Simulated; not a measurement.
Values are calculated unless marked as measured or tabulated.
Species: Bk III. Configuration: [Rn] 5f9. Code: a radial shooting solver on a logarithmic mesh with Libxc functionals. Model: scalar-relativistic Kohn-Sham, Slater X-alpha with alpha = 0.772, spin-polarised, spherical densities, point nucleus; open shells are filled with parallel spins first (spin-orbit coupling, left out, can overturn this in heavy ions).

Radial electron density D(r) = 4 pi r^2 rho(r):

r (bohr)   D(r) (e/bohr)   spin D(r)
0.0008007          22.64  -0.0000489
0.0009247          27.06  -0.0000581
0.001076           32.53  -0.0000693
0.001243           38.55  -0.0000813
0.001447           45.86  -0.0000956
0.001671           53.73   -0.000111
0.00193            62.50   -0.000127
0.002247           72.69   -0.000144
0.002595           83.08   -0.000161
0.002997           93.94   -0.000178
0.003489           105.5   -0.000193
0.00403            116.1   -0.000204
0.004654           125.8   -0.000211
0.005418           134.2   -0.000212
0.006257           139.8   -0.000208
0.007284           142.7   -0.000199
0.008412           142.2   -0.000190
0.009715           138.9   -0.000190
0.01131            133.4   -0.000212
0.01306            128.0   -0.000273
0.01508            124.6   -0.000395
0.01756            125.8   -0.000618
0.02028            133.2   -0.000945
0.02342            146.7    -0.00141
0.02727            165.2    -0.00205
0.03149            182.1    -0.00277
0.03666            192.9    -0.00353
0.04234            192.3    -0.00383
0.04889            181.4    -0.00265
0.05692            164.9     0.00298
0.06574            154.6      0.0179
0.07592            156.9      0.0517
0.08838            171.8       0.123
0.1021             186.2       0.243
0.1188             186.0       0.440
0.1372             166.1       0.689
0.1585             138.0       0.967
0.1845             120.2        1.21
0.2131             123.8        1.29
0.2461             136.4        1.14
0.2865             137.0       0.736
0.3309             116.2       0.266
0.3821             84.67     -0.0135
0.4448             58.82       0.214
0.5137             48.93        1.06
0.598              47.09        2.46
0.6907             44.07        3.84
0.7977             36.94        4.79
0.9286             28.04        5.04
1.072              21.31        4.59
1.239              16.57        3.69
1.442              12.59        2.59
1.665              9.043        1.63
1.923              5.813       0.910
2.239              3.145       0.425
2.586              1.503       0.180
3.01              0.5760      0.0629
3.476             0.1940      0.0203
4.015            0.05462     0.00565
4.674            0.01185     0.00116
5.397           0.002345    0.000170

D(r) has 4 maxima, at r = 0.00764, 0.0391, 0.111, 0.267 bohr, and minima at 0.0158, 0.0690, 0.192 bohr, inside which lie 1.82, 10.75, 30.17 electrons.

Time and hardware: the calculation behind this took 0.46 s (wall time) on one thread (processor not recorded).
